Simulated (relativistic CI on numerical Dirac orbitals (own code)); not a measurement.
# Calculated levels, Th⁶⁶⁺

Method of calculation: Dirac-Coulomb-Breit CI, KLI orbitals optimised for each configuration, model QED, unscaled Slater integrals (own radial code, finite nucleus).

Configuration list (outside the closed core [Ne]): 3s²3p⁶3d⁶, 3s²3p⁵3d⁷, 3s²3p⁴3d⁸, 3s3p⁶3d⁷, 3p⁶3d⁸, 3s3p⁵3d⁸, 3s²3p⁶3d⁵4s, 3s²3p⁶3d⁵4p, 3s²3p⁴3d⁷4s, 3s²3p⁶3d⁵4d, 3s²3p⁵3d⁶4s, 3s²3p⁶3d⁵4f, 3s²3p⁶3d⁴4s², 3s3p⁶3d⁶4s, 3p⁶3d⁷4s, 3s²3p⁶3d⁵5s. Levels of other configurations are missing.

The lowest level is 3s²3p⁶3d⁶ ³F4, with 43 % of that term; Hund's rules for 3s²3p⁶3d⁶ give ⁵D with J = 4, of which the calculation keeps J, while another term leads.

```csv
No.,Configuration,Term,J,E (eV),%,Next component (%),Landé g,Lifetime (s)
1,3s²3p⁶3d⁶,³F,4,0.000,43,24 ⁵D,1.206,
2,3s²3p⁶3d⁶,³P,2,10.956,36,23 ³D,1.222,1.81e+01
3,3s²3p⁶3d⁶,³P,0,37.047,58,32 ¹S,,6.21e-02
4,3s²3p⁶3d⁶,⁵D,3,169.306,54,30 ³F,1.299,1.60e-08
5,3s²3p⁶3d⁶,⁵D,4,169.538,47,23 ³H,1.177,1.86e-08
6,3s²3p⁶3d⁶,⁵D,1,176.004,41,32 ³P,1.213,1.39e-08
7,3s²3p⁶3d⁶,³H,6,178.786,63,37 ¹I,1.087,5.08e-04
8,3s²3p⁶3d⁶,³G,5,179.329,63,37 ³H,1.120,8.72e-08
9,3s²3p⁶3d⁶,³F,2,189.416,46,27 ³P,0.998,2.97e-08
10,3s²3p⁶3d⁶,³D,3,191.389,34,24 ³G,1.064,5.28e-08
11,3s²3p⁶3d⁶,³P,0,202.476,56,39 ¹S,,5.30e-06
12,3s²3p⁶3d⁶,¹G,4,209.965,49,25 ³F,1.044,1.87e-06
13,3s²3p⁶3d⁶,³P,1,212.031,73,22 ³D,1.265,3.78e-08
14,3s²3p⁶3d⁶,¹D,2,212.602,28,25 ³D,1.107,2.44e-07
15,3s²3p⁶3d⁶,³F,3,212.718,58,36 ¹F,1.048,7.81e-08
16,3s²3p⁶3d⁶,⁵D,2,344.734,66,21 ³P,1.408,8.08e-09
17,3s²3p⁶3d⁶,⁵D,0,348.068,67,31 ¹S,,7.21e-09
18,3s²3p⁶3d⁶,³H,4,351.200,42,33 ³F,1.097,1.06e-08
19,3s²3p⁶3d⁶,⁵D,3,355.435,37,17 ³D,1.196,1.10e-08
20,3s²3p⁶3d⁶,³H,5,356.546,63,37 ³G,1.077,1.75e-08
21,3s²3p⁶3d⁶,¹I,6,359.910,63,37 ³H,1.043,3.16e-08
22,3s²3p⁶3d⁶,³F,3,366.550,42,36 ³G,0.978,1.58e-08
23,3s²3p⁶3d⁶,³D,1,368.451,51,38 ³P,0.968,1.29e-08
24,3s²3p⁶3d⁶,¹G,4,370.290,48,39 ³G,1.029,2.27e-08
25,3s²3p⁶3d⁶,³F,2,372.937,35,31 ³P,1.041,1.96e-08
26,3s²3p⁶3d⁶,³F,2,388.734,64,21 ³P,0.892,1.26e-08
27,3s²3p⁶3d⁶,³F,4,395.262,62,33 ¹G,1.146,2.08e-08
28,3s²3p⁶3d⁶,¹D,2,417.318,72,12 ³P,1.030,2.44e-08
29,3s²3p⁶3d⁶,¹S,0,441.721,77,22 ³P,,1.91e-08
30,3s²3p⁶3d⁶,³P,1,528.490,56,43 ⁵D,1.484,5.41e-09
31,3s²3p⁶3d⁶,¹G,4,543.170,33,24 ³F,1.023,8.19e-09
32,3s²3p⁶3d⁶,³P,2,551.514,27,25 ¹D,1.156,8.38e-09
33,3s²3p⁶3d⁶,³F,3,554.700,35,23 ¹F,1.056,8.66e-09
34,3s²3p⁵3d⁷,⁵G°,6,590.474,58,37 ³H°,1.237,1.99e-11
35,3s²3p⁵3d⁷,³G°,5,604.154,46,35 ⁵F°,1.212,1.50e-12
36,3s²3p⁵3d⁷,³P°,0,605.284,60,34 ¹S°,,1.90e-11
37,3s²3p⁵3d⁷,³D°,3,606.795,51,18 ³F°,1.227,3.19e-12
38,3s²3p⁵3d⁷,³P°,2,625.072,34,28 ¹D°,1.243,3.80e-12
39,3s²3p⁵3d⁷,³F°,4,625.664,55,22 ⁵D°,1.248,1.38e-11
40,3s²3p⁵3d⁷,³P°,2,641.722,35,22 ³D°,1.210,5.03e-13
41,3s²3p⁵3d⁷,³F°,4,649.492,42,21 ⁵D°,1.197,2.84e-13
42,3s²3p⁵3d⁷,³D°,3,650.860,50,15 ¹F°,1.203,8.30e-13
43,3s²3p⁵3d⁷,³D°,3,666.004,40,17 ¹F°,1.251,2.11e-13
44,3s²3p⁵3d⁷,¹P°,1,667.493,29,26 ³D°,1.196,4.71e-13
45,3s²3p⁵3d⁷,³P°,1,683.663,34,27 ¹P°,1.159,2.10e-13
46,3s²3p⁶3d⁶,³P,0,720.480,62,21 ¹S,,4.57e-09
47,3s²3p⁵3d⁷,⁵G°,5,768.375,60,15 ⁵F°,1.226,4.40e-12
48,3s²3p⁵3d⁷,³H°,6,774.194,39,33 ⁵G°,1.163,4.87e-12
49,3s²3p⁵3d⁷,⁵F°,4,780.683,30,19 ³G°,1.217,1.94e-12
50,3s²3p⁵3d⁷,⁵D°,3,786.511,21,19 ³F°,1.148,1.80e-12
51,3s²3p⁵3d⁷,³D°,2,786.612,39,21 ⁵D°,1.268,1.30e-12
52,3s²3p⁵3d⁷,⁵D°,4,790.582,43,28 ³G°,1.253,1.70e-12
53,3s²3p⁵3d⁷,³P°,1,791.398,57,20 ⁵D°,1.520,1.27e-12
54,3s²3p⁵3d⁷,³I°,7,792.465,100,,1.124,5.56e-12
55,3s²3p⁵3d⁷,⁵S°,2,797.965,25,22 ³F°,1.282,1.43e-12
56,3s²3p⁵3d⁷,³F°,4,801.415,32,16 ⁵F°,1.168,5.53e-13
57,3s²3p⁵3d⁷,³H°,5,802.550,42,35 ³G°,1.123,6.19e-13
58,3s²3p⁵3d⁷,³D°,3,805.737,23,23 ⁵D°,1.341,4.11e-13
59,3s²3p⁵3d⁷,³D°,3,806.981,37,30 ³F°,1.107,1.11e-12
60,3s²3p⁵3d⁷,³G°,5,808.543,50,31 ¹H°,1.100,1.32e-12
61,3s²3p⁵3d⁷,¹G°,4,809.881,44,29 ³G°,1.070,1.40e-12
62,3s²3p⁵3d⁷,³H°,6,812.177,62,33 ¹I°,1.098,4.44e-13
63,3s²3p⁵3d⁷,³F°,2,818.111,40,19 ³D°,0.974,3.81e-13
64,3s²3p⁵3d⁷,³D°,1,820.143,52,19 ¹P°,0.746,3.92e-13
65,3s²3p⁵3d⁷,³D°,2,830.664,46,17 ³F°,1.073,7.31e-13
66,3s²3p⁵3d⁷,³P°,0,832.835,56,42 ⁵D°,,2.26e-13
67,3s²3p⁵3d⁷,³G°,3,835.135,28,21 ³D°,1.104,3.01e-13
68,3s²3p⁵3d⁷,⁵D°,2,836.429,24,21 ³P°,1.320,2.42e-13
69,3s²3p⁵3d⁷,³F°,3,839.072,38,22 ³G°,1.135,2.49e-13
70,3s²3p⁵3d⁷,³G°,5,842.415,43,30 ¹H°,1.086,2.15e-13
```

Energies count from the lowest computed level; ° marks odd parity; lifetimes are radiative, by E1, M1, E2, M2 decay to levels of this space only.

The mean weight of the leading LS term, summed over parents, in these 70 levels is 47 %, and that of the leading jj configuration (from the same eigenvectors) 99 %, so jj coupling describes them better and the LS labels are nominal.

At this charge energies of transitions that change n are usually good to better than 1 %, and those within a shell (Δn = 0) to a few per cent.

LS names give the leading component of a level, which can be under half, so a name can repeat, a term be missing and a line seem to break the LS rules.

Run time: the calculation behind this took 1.6 s of wall time on one thread (processor not recorded).
